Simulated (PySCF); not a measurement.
C4H12Al2Cl2, singlet, geometry from GFN2-xTB (such geometries of metal compounds can be far from the true shape). Base run: B3LYP/STO-3G run with PySCF.

Input for PySCF:
```python
from pyscf import gto, scf, dft

mol = gto.Mole()
mol.atom = '''
    Al    1.59855021   -0.03057342    0.00463973
    Al   -1.61336897    0.00155528    0.00472869
    Cl    0.00730989    1.52778200   -0.00386661
    C     2.38994334   -0.03138009    1.82767589
    H     3.01198163   -0.91511633    2.00075804
    H     1.65590790   -0.00931276    2.64193694
    H     3.04860191    0.82815613    1.98619874
    C     2.39136942   -0.04096536   -1.81766362
    H     3.03769748   -0.90968650   -1.97628823
    H     3.02606840    0.83393915   -1.98983279
    H     1.65737695   -0.05205210   -2.63217812
    Cl   -0.02252944   -1.55679699    0.01129102
    C    -2.40511627    0.01706090    1.82747850
    H    -3.05291727   -0.84874171    1.99646093
    H    -3.03850518    0.89483573    1.98887797
    H    -1.67145784    0.01452920    2.64233703
    C    -2.41044237   -0.00295990   -1.81567932
    H    -3.06130128   -0.86906598   -1.97091707
    H    -1.68028514   -0.01779180   -2.63347751
    H    -3.04222996    0.87439109   -1.98547169
'''
mol.basis = 'sto-3g'
mol.verbose = 4
mol.build()

mf = dft.RKS(mol)
mf.xc = 'b3lyp'
mf.kernel()
```

Variants of this job, named by their change:

| change | ΔE vs base (µEh) | SCF cycles |
|---|---|---|
| base | 0.0 | 7 |
| init_guess = huckel | 0.0 | 8 |
| diis_space = 4 | 0.0 | 7 |
| init_guess = 1e | 0.0 | 14 |
| solver = newton; init_guess = 1e | 0.0 | - |
| damp = 0.5; diis_start_cycle = 5 | 0.0 | 9 |
| conv_tol = 1e-6 | 0.0 | 6 |
| conv_tol = 1e-11 | 0.0 | 8 |
| diis_space = 20 | 0.0 | 7 |
| conv_tol_grad = 1e-3 | 0.0 | 7 |
| level_shift = 1.0 (with mf.max_cycle = 100) | 0.0 | 24 |
| level_shift = 0.1 (with mf.max_cycle = 100) | 0.0 | 8 |
| level_shift = 0.5 (with mf.max_cycle = 100) | 0.0 | 15 |
